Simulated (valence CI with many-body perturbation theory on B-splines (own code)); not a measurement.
# E1 transitions of Fm87+

Method: relativistic CI+MBPT: three valence electrons over a frozen Dirac-Fock core [Ne], radial functions for each j: 11 s, 11 p, 10 d, 8 f, 5 g, 2 h, with the one-electron correlation potential Σ1 (screened to all orders), the two-electron term Σ2, the three-electron term Σ3, Breit, model QED; selected single and double excitations, second order for the rest, scaled by the run's own slope (own B-spline code, finite nucleus).

The last digits are not significant, and no measured levels were compared; by estimate large intervals hold to a few tenths of a per cent, small ones and those within an open d or f shell to about a per cent.

Lines 151 to 200 of 579 in falling wavelength, among levels below 59213 × 10³ cm⁻¹, chosen from the strongest by gf and those to the six lowest levels. Wavelengths and rates use the calculated energies. Electric multipoles are in the length gauge, E1 and E2 with the static RPA response of the core. Weak lines are less certain than strong ones. Lines between different terms over intervals too small for the method are left out, as are lines whose strength nearly cancels. The highest levels of a list are the least certain.

Levels are named by their leading jj configuration (3d3/2^4 stands for four electrons in 3d with j = 3/2), which in mixed levels can hold well under half, so a name can repeat and another be missing. Letters in brackets count levels of one name in rising energy.

| λ vac (nm) | Upper | Lower | A (s⁻¹) | S (a.u.) with core polarisation | S without |
| --- | --- | --- | --- | --- | --- |
| 1.880 | (3s 3p1/2 3d5/2) J=7/2 | (3s 3p1/2 3p3/2) J=5/2 | 1.19e+12 | 3.12e-02 | 3.14e-02 |
| 1.879 | (3p3/2 3d5/2^2) J=3/2 [b] | (3p3/2^2 3d5/2) J=3/2 | 2.65e+12 | 3.47e-02 | 3.50e-02 |
| 1.878 | (3d3/2 3d5/2^2) J=11/2 | (3p3/2 3d3/2 3d5/2) J=11/2 | 6.34e+11 | 2.49e-02 | 2.51e-02 |
| 1.878 | (3p1/2^2 3d5/2) J=5/2 | (3p1/2^2 3p3/2) J=3/2 | 8.10e+11 | 1.59e-02 | 1.60e-02 |
| 1.876 | (3s 3p3/2 3d5/2) J=7/2 [a] | (3s 3p3/2^2) J=5/2 | 1.66e+12 | 4.33e-02 | 4.37e-02 |
| 1.875 | (3d3/2 3d5/2^2) J=1/2 | (3p3/2 3d3/2 3d5/2) J=1/2 [a] | 1.11e+12 | 7.21e-03 | 7.27e-03 |
| 1.874 | (3p1/2 3d3/2 3d5/2) J=5/2 [b] | (3s 3d3/2^2) J=3/2 | 5.16e+11 | 1.01e-02 | 1.01e-02 |
| 1.874 | (3p1/2 3p3/2 3d5/2) J=5/2 [b] | (3p1/2 3p3/2^2) J=3/2 | 1.78e+12 | 3.47e-02 | 3.50e-02 |
| 1.873 | (3d3/2 3d5/2^2) J=1/2 | (3p3/2 3d3/2 3d5/2) J=3/2 [a] | 9.87e+11 | 6.40e-03 | 6.46e-03 |
| 1.873 | (3d3/2 3d5/2^2) J=5/2 [a] | (3p3/2 3d3/2 3d5/2) J=5/2 [a] | 3.61e+11 | 7.02e-03 | 7.09e-03 |
| 1.869 | (3s 3p3/2 3d5/2) J=3/2 [b] | (3s 3p3/2^2) J=1/2 | 1.16e+12 | 1.49e-02 | 1.51e-02 |
| 1.869 | (3p3/2 3d3/2 3d5/2) J=5/2 [c] | (3p3/2^2 3d3/2) J=3/2 [a] | 9.22e+11 | 1.78e-02 | 1.80e-02 |
| 1.867 | (3s 3p1/2 3d5/2) J=5/2 [a] | (3s 3p1/2 3p3/2) J=3/2 [a] | 1.36e+12 | 2.62e-02 | 2.65e-02 |
| 1.867 | (3p1/2 3d3/2 3d5/2) J=7/2 [b] | (3p1/2 3p3/2 3d3/2) J=5/2 [b] | 1.04e+12 | 2.66e-02 | 2.68e-02 |
| 1.863 | (3s 3d5/2^2) J=5/2 | (3s 3p3/2 3d5/2) J=7/2 [a] | 3.21e+11 | 6.15e-03 | 6.20e-03 |
| 1.860 | (3d3/2 3d5/2^2) J=3/2 [b] | (3p3/2 3d3/2 3d5/2) J=3/2 [c] | 5.29e+11 | 6.72e-03 | 6.78e-03 |
| 1.859 | (3p1/2 3d3/2 3d5/2) J=3/2 [b] | (3p1/2 3p3/2 3d3/2) J=1/2 [b] | 7.58e+11 | 9.62e-03 | 9.70e-03 |
| 1.859 | (3d3/2 3d5/2^2) J=7/2 [b] | (3p3/2 3d3/2 3d5/2) J=7/2 [b] | 1.15e+12 | 2.91e-02 | 2.94e-02 |
| 1.858 | (3p1/2 3p3/2 3d5/2) J=7/2 [b] | (3s 3p3/2 3d3/2) J=5/2 [a] | 1.53e+12 | 3.88e-02 | 3.91e-02 |
| 1.855 | (3p1/2 3d5/2^2) J=1/2 | (3p1/2 3p3/2 3d5/2) J=3/2 [b] | 1.77e+12 | 1.12e-02 | 1.12e-02 |
| 1.852 | (3p1/2 3d5/2^2) J=7/2 | (3p1/2 3p3/2 3d5/2) J=7/2 [a] | 5.74e+11 | 1.44e-02 | 1.45e-02 |
| 1.851 | (3p3/2 3d3/2 3d5/2) J=3/2 [b] | (3p3/2^2 3d3/2) J=3/2 [a] | 8.14e+11 | 1.02e-02 | 1.03e-02 |
| 1.851 | (3s 3d3/2 3d5/2) J=3/2 [a] | (3s 3p3/2 3d3/2) J=1/2 [a] | 8.13e+11 | 1.02e-02 | 1.03e-02 |
| 1.848 | (3p1/2 3d5/2^2) J=3/2 | (3p1/2 3p3/2 3d5/2) J=3/2 [a] | 1.38e+12 | 1.71e-02 | 1.73e-02 |
| 1.845 | (3s 3d5/2^2) J=1/2 | (3s 3p3/2 3d5/2) J=1/2 | 1.00e+12 | 6.23e-03 | 6.28e-03 |
| 1.845 | (3p1/2 3d5/2^2) J=9/2 | (3p1/2 3p3/2 3d5/2) J=9/2 | 5.62e+11 | 1.74e-02 | 1.76e-02 |
| 1.843 | (3p1/2 3d5/2^2) J=5/2 | (3p1/2 3p3/2 3d5/2) J=5/2 [a] | 1.36e+12 | 2.52e-02 | 2.54e-02 |
| 1.842 | (3d3/2 3d5/2^2) J=9/2 | (3p3/2 3d3/2 3d5/2) J=9/2 [a] | 6.75e+11 | 2.08e-02 | 2.10e-02 |
| 1.838 | (3s 3p1/2 3d5/2) J=5/2 [b] | (3s 3p1/2 3p3/2) J=5/2 | 2.73e+11 | 5.02e-03 | 5.07e-03 |
| 1.833 | (3s 3d5/2^2) J=5/2 | (3s 3p3/2 3d5/2) J=5/2 [a] | 1.82e+12 | 3.31e-02 | 3.34e-02 |
| 1.830 | (3d3/2 3d5/2^2) J=5/2 [b] | (3p3/2 3d3/2 3d5/2) J=5/2 [b] | 5.57e+11 | 1.01e-02 | 1.02e-02 |
| 1.828 | (3s 3d5/2^2) J=3/2 | (3s 3p3/2 3d5/2) J=3/2 [a] | 1.05e+12 | 1.27e-02 | 1.28e-02 |
| 1.827 | (3s 3p1/2 3d5/2) J=3/2 | (3s 3p1/2 3p3/2) J=5/2 | 3.70e+10 | 4.45e-04 | 4.49e-04 |
| 1.826 | (3s 3d3/2 3d5/2) J=9/2 | (3s 3p3/2 3d3/2) J=7/2 | 1.36e+12 | 4.08e-02 | 4.12e-02 |
| 1.809 | (3s 3d5/2^2) J=9/2 | (3s 3p3/2 3d5/2) J=9/2 | 8.07e+11 | 2.36e-02 | 2.38e-02 |
| 1.799 | (3s 3d3/2 3d5/2) J=7/2 [b] | (3s 3p3/2 3d3/2) J=7/2 | 2.41e+11 | 5.54e-03 | 5.59e-03 |
| 1.792 | (3s 3p3/2 3d5/2) J=7/2 [b] | (3s 3p3/2^2) J=5/2 | 7.36e+11 | 1.67e-02 | 1.69e-02 |
| 1.789 | (3p3/2 3d5/2^2) J=7/2 [b] | (3p3/2^2 3d5/2) J=7/2 | 1.00e+12 | 2.27e-02 | 2.29e-02 |
| 1.775 | (3p3/2 3d5/2^2) J=3/2 [b] | (3p3/2^2 3d5/2) J=1/2 | 5.80e+11 | 6.40e-03 | 6.45e-03 |
| 1.764 | (3s 3p1/2 3d5/2) J=5/2 [b] | (3s 3p1/2 3p3/2) J=3/2 [a] | 5.45e+09 | 8.87e-05 | 8.95e-05 |
| 1.754 | (3s 3p1/2 3d5/2) J=3/2 | (3s 3p1/2 3p3/2) J=3/2 [a] | 1.24e+11 | 1.32e-03 | 1.34e-03 |
| 0.9238 | (3s^2 3p3/2) J=3/2 | (3s 3p1/2^2) J=1/2 | 1.83e+10 | 2.85e-05 | 2.88e-05 |
| 0.6740 | (3p3/2^2 3d5/2) J=7/2 | (3s 3p3/2 3d5/2) J=5/2 [b] | 1.09e+13 | 1.32e-02 | 1.33e-02 |
| 0.6738 | (3p3/2 3d3/2 3d5/2) J=9/2 [a] | (3s 3d3/2 3d5/2) J=7/2 [b] | 2.17e+12 | 3.28e-03 | 3.31e-03 |
| 0.6706 | (3p3/2 3d3/2 3d5/2) J=7/2 [a] | (3s 3d3/2 3d5/2) J=7/2 [b] | 4.10e+12 | 4.89e-03 | 4.94e-03 |
| 0.6681 | (3s 3p1/2 3p3/2) J=3/2 [a] | (3s^2 3p1/2) J=1/2 | 3.01e+11 | 1.77e-04 | 1.79e-04 |
| 0.6680 | (3p3/2 3d3/2 3d5/2) J=3/2 [a] | (3s 3d3/2 3d5/2) J=3/2 [b] | 7.38e+12 | 4.34e-03 | 4.39e-03 |
| 0.6678 | (3p3/2 3d3/2 3d5/2) J=5/2 [b] | (3s 3d3/2 3d5/2) J=3/2 [b] | 5.45e+12 | 4.81e-03 | 4.87e-03 |
| 0.6677 | (3s 3p3/2 3d3/2) J=5/2 [b] | (3s^2 3d3/2) J=3/2 | 2.71e+12 | 2.39e-03 | 2.42e-03 |
| 0.6676 | (3p3/2 3d5/2^2) J=5/2 [a] | (3s 3d5/2^2) J=3/2 | 1.20e+13 | 1.05e-02 | 1.07e-02 |

A run of the calculation behind this needed 68 s on one thread of Arm Neoverse V1. The host was shared with other jobs.
